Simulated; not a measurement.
PBE against PBE0 for H8O3Si3 (SMILES O[SiH](O)[SiH2]O[SiH3]), multiplicity 1. Each level is taken at its own relaxed geometries (where no basis is named, def2-TZVP; DFT functionals carry a dispersion term only where D3 is named).

The structure compared is the lowest at PBE0 among those that both levels reach and that pass the checks made (modes over 15 cm⁻¹, clear bonding, no singlet with degenerate open orbitals and, where defined, T1 under 0.022 for singlets or 0.03 for open shells and <S²> within 0.1 of the pure value). Its geometry at PBE0:

```xyz
14

O      2.6544    -1.2143     1.1018
Si     1.1485    -0.5468     1.1669
O      1.1503     1.0946     0.9979
Si    -0.2016    -1.2563    -0.6265
O     -1.4849    -0.2608    -0.8513
Si    -1.9951     1.2896    -0.9744
H      3.1290    -1.1534     0.2709
H      0.6743    -0.9263     2.5229
H      1.5084     1.6260     1.7115
H      0.6336    -1.2901    -1.8650
H     -0.7229    -2.6310    -0.4019
H     -1.0434     2.0924    -1.7859
H     -3.3214     1.2780    -1.6402
H     -2.1289     1.8984     0.3734
```
Charge 0, spin multiplicity 1.

```
quantity                                                                                                                                        PBE   PBE0  PBE − PBE0
--------------------------------------------------------------------------------------------------------------------------------------------  -----  -----  ----------
O[SiH](O)[SiH2]O[SiH3] (C1) above O[SiH](O)[SiH2]O[SiH3] (C1) [another conformation, Si–O–Si–Si torsions 177° against 47°] (kcal/mol)           0.5    0.8        -0.3
O[SiH](O)[SiH2]O[SiH3] (C1) above O[SiH](O)[SiH2]O[SiH3] (C1) [another conformation, O–Si–Si–O torsions 49/69° against 39/161°] (kcal/mol)      1.6    1.3        +0.2
O[SiH](O)[SiH2]O[SiH3] (C1) above O[SiH](O)[SiH2]O[SiH3] (C1) [another conformation, H–O–Si–Si torsions 156/159° against 50/169°] (kcal/mol)    1.1    0.9        +0.2
mean O–H bond (Å)                                                                                                                             0.971  0.959      +0.012
mean O–Si bond (Å)                                                                                                                            1.663  1.644      +0.019
mean Si–H bond (Å)                                                                                                                            1.497  1.487      +0.010
mean Si–Si bond (Å)                                                                                                                           2.364  2.354      +0.010
highest mode (cm⁻¹)                                                                                                                            3749   3913        -164
harmonic zero-point energy (kcal/mol)                                                                                                         51.67  53.52       -1.85
```

Energy differences are electronic, without zero-point terms. The ab initio and DFT runs are restricted. Only some starts were tried; other isomers or loose complexes may lie lower. Modes are matched by rank, not by symmetry. 

PBE0 is itself an approximate functional, so these are differences between two approximations. Differences are taken before rounding.
Bonds are judged by distance (1.2 times the sum of covalent radii, 1.32 for bridging hydrogen, 1.5 where pieces are held stiffly; atoms across a flat four-ring of two O, N, S or halogen bridges, and doubly bridged s-block atoms, are not joined).
